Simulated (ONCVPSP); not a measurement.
# How hard is this No ONCV potential?

ONCVPSP 4.0.1 input, shortened (lines: element, Z, core and valence counts, functional; n l f; lmax; l rc ep ncon nbas qcut; lloc lpopt rc5 dvloc0; l nproj debl; icmod fcfact rcfact), PBE, scalar-relativistic:

```
  No 102.00   13    5        4      upf
    1    0    2.00
    2    0    2.00
    2    1    6.00
    3    0    2.00
    3    1    6.00
    3    2   10.00
    4    0    2.00
    4    1    6.00
    4    2   10.00
    4    3   14.00
    5    0    2.00
    5    1    6.00
    5    2   10.00
    5    3   14.00
    6    0    2.00
    6    1    6.00
    6    2    1.00
    7    0    1.00
    3
    0    2.15    0.00    4    8    6.90
    1    2.25    0.00    3    7    6.10
    2    3.00    0.00    3    7    3.80
    3    1.30    0.00    3    8   12.90
    4    5    0.95    0.00
    0    2    2.30
    1    1    0.90
    2    2    1.50
    3    2    3.80
    3    3.00    1.65
```

For each optimised wave give the share of its norm inside rc, the residual kinetic energy above qcut (Ha) and the cutoffs (Ha) for errors of 10, 1, 0.1 and 0.01 mHa per electron.

```csv
wave,norm inside rc,residual KE,10 mHa,1 mHa,0.1 mHa,0.01 mHa
6s,0.980,4.1e-08,10.3,14.1,17.0,19.3
7s,0.084,7.2e-08,7.2,12.9,16.4,19.3
6p,0.893,3.5e-07,5.2,7.2,12.8,15.4
6d,0.327,1.8e-05,3.6,5.1,6.5,8.6
d projector 2,0.241,9.8e-04,5.4,7.3,15.5,27.4
5f,0.760,2.5e-06,56.5,66.1,73.3,79.1
f projector 2,0.070,4.6e-06,54.4,65.6,74.0,80.9
```

The occupied waves need 66 Ha and 73 Ha for 1 and 0.1 mHa. Note: ghosts flagged at negative energy: s at -363.8 eV, p at -179.2 eV, d at -80.4 eV; no localised positive-energy state flagged. A true bound ghost makes a file unfit for plane-wave use. 2 of 4 tests not solved or not reliable.

Cost: the ONCVPSP run behind this took 6.9 s of wall time on one thread (processor not recorded).
